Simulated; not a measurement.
The gradient vanishes at this geometry of C3H4O (point group Cs).

```xyz
8

C      0.4253     0.4048    -0.2226
C      1.4949    -0.1056     0.3316
O      2.4429    -0.5584     0.8232
C     -0.9635    -0.1555    -0.0508
H      0.6027     1.2826    -0.8320
H     -1.0483    -1.1784    -0.4248
H     -1.6648     0.4572    -0.6164
H     -1.2893    -0.1466     0.9918
```
Charge 0, spin multiplicity 1.

**Question.** Minimum or saddle, according to PBE0-D3(BJ)/def2-TZVP, restricted?

**Answer.** First-order saddle, 163i cm⁻¹. Modes (cm⁻¹): 163i, 208, 478, 566, 668, 920, 1051, 1089, 1160, 1408, 1415, 1483, 1500, 2238, 3054, 3111, 3148, 3210. The lowest imaginary mode moves mainly H7, H8, H6, H5. Stepping along it and relaxing lowers the energy by 1.20 kcal/mol: the bonds are kept (that point against this one: another conformation, C–C–C–H torsions 0/120° against 61/180°), and the point group is then Cs (minimum). The finite-difference Hessian keeps the D3 coordination weights fixed.
